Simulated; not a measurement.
Stepwise reaction of `FC[SiH2]F` with ammonia, as a gas-phase model of exchange steps in deposition or etching. ΔE in kJ/mol; ΔG adds harmonic PBE0-D4 terms to CCSD(T)/CBS, at 1 bar.

Isolated molecules relaxed with PBE0-D4/def2-TZVP; ΔE leaves out vibrations. CCSD(T)/CBS adds triple-zeta CCSD(T) − MP2 to the extrapolated MP2 energy (def2 sets, frozen cores). This one scheme is used for every species. Functionals use def2-TZVPP. B3LYP here is the variant with VWN-RPA as its local correlation; programs differ in this. One conformer a species, not always the lowest.

| step | reaction | PBE-D4 | B3LYP-D4 | ωB97M-V | CCSD(T)/CBS | ΔG(400 K) |
| --- | --- | --- | --- | --- | --- | --- |
| 1 | `FC[SiH2]F` + NH₃ → `N[SiH](F)CF` + H₂ | -54.0 | -56.7 | -58.7 | -56.4 | -57.6 |
| 2 | `N[SiH](F)CF` + NH₃ → `N[Si](N)(F)CF` + H₂ | -51.4 | -55.7 | -56.5 | -55.8 | -57.5 |

Q: By hand: ΔE of the 2 steps together at CCSD(T)/CBS.

A: (-56.4) + (-55.8) = -112.2 kJ/mol, or -56.1 kJ/mol a step.

In ΔE the steps differ by no more than 0.6 kJ/mol. All are downhill at CCSD(T)/CBS. ΔG lies between -57.6 and -57.5 kJ/mol a step. PBE-D4 differs from CCSD(T)/CBS by 2.4 to 4.4 kJ/mol a step. Isolated molecules leave out the surface, adducts and barriers. Largest T1 diagnostic: 0.011.

Wall times of runs on species here (2 to 12 atoms): PBE-D4/def2-TZVPP single point (5 runs), 0.1 to 11 s each; PBE0-D4/def2-TZVP vibrational analysis (5 runs), 0.15 s to 5.9 min each. They ran on 2 to 4 threads of various AMD EPYC, Arm Neoverse and Intel Xeon processors (where recorded). Some hosts were shared with other jobs. The program was a development build.
